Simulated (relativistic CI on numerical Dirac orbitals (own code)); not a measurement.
## Line list: Electric-dipole lines, Cn63+

Method of calculation: Dirac-Coulomb-Breit CI, separate exchange-only KLI orbitals for each configuration, model QED, unscaled Slater integrals (own radial code, finite nucleus).

Configuration list (outside the closed core [Ar] 3d10): 4s²4p⁶4d¹⁰4f³, 4s²4p⁶4d⁹4f⁴, 4s²4p⁶4d¹⁰4f²5s, 4s²4p⁵4d¹⁰4f⁴, 4s²4p⁶4d¹⁰4f²5p, 4s²4p⁶4d¹⁰4f5s², 4s4p⁶4d¹⁰4f⁴, 4s²4p⁶4d⁹4f³5s, 4s²4p⁶4d¹⁰4f5s5p, 4s²4p⁶4d¹⁰4f²5d, 4s²4p⁶4d⁹4f²5s², 4s²4p⁶4d¹⁰4f²6s, 4s4p⁶4d¹⁰4f²5s². Levels of other configurations are missing.

```tsv
λ vac (nm)	Lower	Upper	A (s⁻¹)	log gf	S velocity/length
2.4724	4s²4p⁶4d¹⁰4f³ ⁴I°9/2 [1]	4s²4p⁶4d⁹4f⁴ ⁴G11/2 [191]	2.24e+10	-1.61	0.85
2.4879	4s²4p⁶4d¹⁰4f³ ⁴I°9/2 [1]	4s²4p⁶4d⁹4f⁴ ⁴K11/2 [174]	5.53e+12	0.79	0.84
2.4917	4s²4p⁶4d¹⁰4f³ ⁴I°9/2 [1]	4s²4p⁶4d⁹4f⁴ ²H11/2 [167]	1.42e+11	-0.80	0.83
2.5123	4s²4p⁶4d¹⁰4f³ ⁴I°9/2 [1]	4s²4p⁶4d⁹4f⁴ ²H11/2 [154]	1.88e+11	-0.67	0.83
2.5349	4s²4p⁶4d¹⁰4f³ ⁴I°9/2 [1]	4s²4p⁶4d⁹4f⁴ ²G9/2 [140]	1.30e+11	-0.90	0.77
2.5374	4s²4p⁶4d¹⁰4f³ ⁴I°9/2 [1]	4s²4p⁶4d⁹4f⁴ ⁴I9/2 [139]	2.82e+12	0.44	0.76
2.5385	4s²4p⁶4d¹⁰4f³ ²D°3/2 [2]	4s²4p⁶4d⁹4f⁴ ⁴D1/2 [177]	2.29e+11	-1.35	0.75
2.5401	4s²4p⁶4d¹⁰4f³ ²D°3/2 [2]	4s²4p⁶4d⁹4f⁴ ⁴G5/2 [176]	1.16e+11	-1.17	0.79
2.5430	4s²4p⁶4d¹⁰4f³ ²D°3/2 [2]	4s²4p⁶4d⁹4f⁴ ²F5/2 [173]	1.67e+12	-0.01	0.80
2.5441	4s²4p⁶4d¹⁰4f³ ²D°3/2 [2]	4s²4p⁶4d⁹4f⁴ ⁴D1/2 [171]	1.88e+12	-0.44	0.75
2.5451	4s²4p⁶4d¹⁰4f³ ²D°3/2 [2]	4s²4p⁶4d⁹4f⁴ ⁴P5/2 [170]	9.48e+10	-1.26	0.80
2.5511	4s²4p⁶4d¹⁰4f³ ⁴I°9/2 [1]	4s²4p⁶4d⁹4f⁴ ²G9/2 [133]	2.82e+10	-1.56	0.76
2.5511	4s²4p⁶4d¹⁰4f³ ²D°3/2 [2]	4s²4p⁶4d⁹4f⁴ ⁴D1/2 [165]	1.67e+11	-1.49	0.73
2.5557	4s²4p⁶4d¹⁰4f³ ⁴I°9/2 [1]	4s²4p⁶4d⁹4f⁴ ²H11/2 [131]	7.19e+10	-1.07	0.82
2.5627	4s²4p⁶4d¹⁰4f³ ⁴I°9/2 [1]	4s²4p⁶4d⁹4f⁴ ⁴H7/2 [129]	1.82e+12	0.16	0.70
2.5723	4s²4p⁶4d¹⁰4f³ ²D°3/2 [2]	4s²4p⁶4d⁹4f⁴ ²D3/2 [151]	5.98e+11	-0.62	0.76
2.5747	4s²4p⁶4d¹⁰4f³ ²D°3/2 [2]	4s²4p⁶4d⁹4f⁴ ⁴D5/2 [148]	6.44e+10	-1.42	0.79
2.5748	4s²4p⁶4d¹⁰4f³ ⁴I°9/2 [1]	4s²4p⁶4d⁹4f⁴ ²G7/2 [127]	6.37e+10	-1.30	0.68
2.5768	4s²4p⁶4d¹⁰4f³ ²D°3/2 [2]	4s²4p⁶4d⁹4f⁴ ⁴F3/2 [147]	6.92e+11	-0.56	0.74
2.5775	4s²4p⁶4d¹⁰4f³ ²F°5/2 [3]	4s²4p⁶4d⁹4f⁴ ⁴G5/2 [176]	5.52e+10	-1.48	0.73
2.5805	4s²4p⁶4d¹⁰4f³ ²F°5/2 [3]	4s²4p⁶4d⁹4f⁴ ²F5/2 [173]	5.63e+11	-0.47	0.76
2.5826	4s²4p⁶4d¹⁰4f³ ²F°5/2 [3]	4s²4p⁶4d⁹4f⁴ ⁴P5/2 [170]	7.52e+10	-1.35	0.75
2.5935	4s²4p⁶4d¹⁰4f³ ⁴I°9/2 [1]	4s²4p⁶4d⁹4f⁴ ⁴F7/2 [125]	6.76e+10	-1.26	0.68
2.5936	4s²4p⁶4d¹⁰4f³ ⁴I°9/2 [1]	4s²4p⁶4d⁹4f⁴ ²G9/2 [124]	5.64e+10	-1.24	0.75
2.6004	4s²4p⁶4d¹⁰4f³ ²D°3/2 [2]	4s²4p⁶4d⁹4f⁴ ²F5/2 [137]	1.29e+11	-1.11	0.79
2.6008	4s²4p⁶4d¹⁰4f³ ²D°3/2 [2]	4s²4p⁶4d⁹4f⁴ ⁴P1/2 [136]	1.87e+11	-1.42	0.73
2.6106	4s²4p⁶4d¹⁰4f³ ²F°5/2 [3]	4s²4p⁶4d⁹4f⁴ ²D3/2 [151]	2.63e+11	-0.97	0.72
2.6152	4s²4p⁶4d¹⁰4f³ ²F°5/2 [3]	4s²4p⁶4d⁹4f⁴ ⁴F3/2 [147]	3.03e+11	-0.91	0.70
2.6271	4s²4p⁶4d¹⁰4f³ ²D°3/2 [2]	4s²4p⁶4d⁹4f⁴ ⁴D3/2 [128]	8.94e+10	-1.43	0.74
2.6608	4s²4p⁶4d¹⁰4f³ ²F°5/2 [3]	4s²4p⁶4d⁹4f⁴ ⁴H7/2 [129]	8.51e+10	-1.14	0.78
```

Terms are leading LS components. Brackets give the number of a level in order of energy, since labels repeat. The list gives strong lines, with weight on those to low levels, among the lowest 200 of 2977 levels, so that lines to higher ones, which can be the strongest, are missing. Levels whose partners in the same complex of configurations lie outside the list can be far off, and so can their lines. Rates are taken at the computed energies, electric ones in the length gauge. A velocity-to-length ratio far from 1 marks an uncertain rate.

At this charge energies of transitions that change n are usually good to better than 1 %, and those within a shell (Δn = 0) to a few per cent.

LS names give the leading component of a level, which can be under half, so a name can repeat, a term be missing and a line seem to break the LS rules.

Timing: the calculation behind this took 3.1 s (wall time) on one thread (processor not recorded).
